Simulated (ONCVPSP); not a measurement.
Transferability test, ONCV potential for germanium (Ge)

Ge, optimised norm-conserving Vanderbilt (ONCV), made with ONCVPSP 4.0.1 (PBE, scalar-relativistic). Core [Ne], reference 3s2 3p6 3d10 4s2 4p2. Waves: 3s+4s: rc 1.20 bohr, ncon 4, nbas 8, qcut 10.9 1/bohr, 3 projectors, debl 3.6 Ha; 3p+4p: rc 1.10 bohr, ncon 4, nbas 8, qcut 10.5 1/bohr, 2 projectors; 3d: rc 1.00 bohr, ncon 4, nbas 8, qcut 13 1/bohr, 2 projectors, debl 1.8 Ha. Local part: polynomial inside 0.90 bohr (lpopt 5, dvloc0 4 Ha). Core correction: none.

Energies are relative to the spin-unpolarised reference configuration 3s2 3p6 3d10 4s2 4p2; without spin polarisation the order of configurations can differ from experiment. Not all tests gave a result: 1 of 4 tests not solved or not reliable.

```json
{"valence configuration": "3s2 3p6 3d10 4s2 4p1", "charge": "+1", "ΔE all-electron (eV)": "7.444", "error AE − PS (meV)": "-0.5"}
{"valence configuration": "3s2 3p6 3d10 4s2 4p0", "charge": "+2", "ΔE all-electron (eV)": "22.883", "error AE − PS (meV)": "-1.7"}
{"valence configuration": "3s2 3p6 3d10 4s1 4p0", "charge": "+3", "ΔE all-electron (eV)": "57.675", "error AE − PS (meV)": "-5.1"}
```

Levels in the configuration 3s2 3p6 3d10 4s2 4p1:

| level | all-electron (eV) | pseudo (eV) |
| --- | --- | --- |
| 3s | -177.517 | -177.517 |
| 3p | -124.647 | -124.646 |
| 3d | -38.319 | -38.320 |
| 4s | -19.859 | -19.859 |
| 4p | -11.242 | -11.242 |

Time and hardware: the ONCVPSP run behind this took 3.1 s on one thread (processor not recorded).
